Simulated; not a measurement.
Species: Zn II. Configuration: [Ar] 3d10 4s1.

Calculated with a radial shooting solver on a logarithmic mesh with Libxc functionals: scalar-relativistic Kohn-Sham, AM05, spin-polarised, spherical densities, finite nucleus; open shells are filled with parallel spins first; Fermi nuclear charge, rms radius 3.9283 fm.

Energy parts (hartree):
| part | energy |
|---|---|
| total | -1793.12071 |
| kinetic | 1821.09882 |
| electron-nucleus | -4313.66399 |
| Hartree | 768.18429 |
| exchange-correlation | -68.73983 |

Orbitals (lengths in bohr, moments of r in powers of bohr; r(max) is where P^2 peaks):
orbital	occ.	eigenvalue (hartree)	r(max)
1s up	1	-349.7844	0.03295
1s down	1	-349.7824	0.03295
2s down	1	-42.83999	0.1895
2s up	1	-42.83958	0.1895
2p up	3	-37.20783	0.1521
2p down	3	-37.20778	0.1521
3s down	1	-5.08161	0.5888
3s up	1	-5.08150	0.5888
3p up	3	-3.40964	0.5926
3p down	3	-3.40897	0.5926
3d up	5	-0.72926	0.5657
3d down	5	-0.72169	0.5648
4s up	1	-0.53342	1.990
4s down	0	-0.48435	1.976
4p up	0	-0.29961	2.501
4p down	0	-0.26017	2.597

The highest occupied level is 4s up at -14.515 eV. The density falls to 0.001 e/bohr^3 at r = 3.61 bohr. The electron density at the nucleus is 2.523e+04 e/bohr^3 (large components only). The spin density at the nucleus is 11.73 e/bohr^3 (1s 0.08, 2s 0.08, 3s -0.09, 4s 11.66).

Time and hardware: the calculation behind this took 0.19 s on one thread (processor not recorded).
